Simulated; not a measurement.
Two structures of CH₄BFO, closed shell, reached by relaxing down either side of one saddle point (PBE0-D4/def2-TZVP). Energies are electronic, without zero-point energy. Basis: def2-TZVPP and def2-QZVPP; cores frozen in the correlated methods. Extrapolation: Hartree–Fock as exp(−7.88 √X), correlation as X^−2.97. First:

B1  (-0.474, 0.107, 0.568)
O2  (-0.052, -0.614, 1.633)
C3  (0.224, 0.175, -0.833)
H4  (-0.472, -0.151, -1.612)
F5  (-1.588, 0.810, 0.768)
H6  (0.751, -1.109, 1.461)
H7  (1.130, -0.428, -0.914)
H8  (0.482, 1.211, -1.071)
(Å)

Second:

B1  (-0.366, 0.429, 0.229)
O2  (-0.288, -1.110, 0.718)
C3  (0.288, 0.707, -0.989)
H4  (0.407, -1.531, 0.195)
F5  (-1.057, 1.038, 1.202)
H6  (-0.070, -1.184, 1.657)
H7  (0.801, -0.045, -1.583)
H8  (0.286, 1.696, -1.430)
(Å)

Task: Which bonds change from the first to the second?

Result: CH₄BFO ([CH3][B]([OH])[F]) → CH₂BF ([CH2][B][F]) + H₂O (still joined by a long B–O bond); bonds formed: O2–H4; bonds broken: C3–H4; bonds weakened to dative contacts: B1–O2.

Task: Give the saddle point's structure and its height above each. (Judge from chemistry; the value comes from the calculation.)

Result: Computed: 370.2 kJ/mol above the first and 55.6 kJ/mol above the second (CCSD(T) at an estimated basis limit (MP2 extrapolated from triple and quadruple zeta, plus CCSD(T) − MP2 in triple zeta)).
B1  (-0.393, 0.435, 0.420)
O2  (-0.293, -1.064, 0.834)
C3  (0.285, 0.518, -0.856)
H4  (-0.125, -0.963, -0.287)
F5  (-1.247, 1.124, 1.151)
H6  (0.473, -1.314, 1.368)
H7  (1.219, -0.015, -1.028)
H8  (0.081, 1.279, -1.600)
(Å)

The T1 diagnostic stays at or below 0.013.

Labels in which every atom is bracketed show which atoms are joined, not bond orders.

For scale, one of the runs: CCSD(T)/def2-TZVPP, 180 basis functions, launched by `dft run in.yaml --threads 2 --pin off --events-out ev --progress --plain --max-ram 4352MiB`. Time: 51 s of wall clock on 2 CPU threads of an Arm Neoverse V1; the host was shared. Peak host memory: 1.9 GiB.
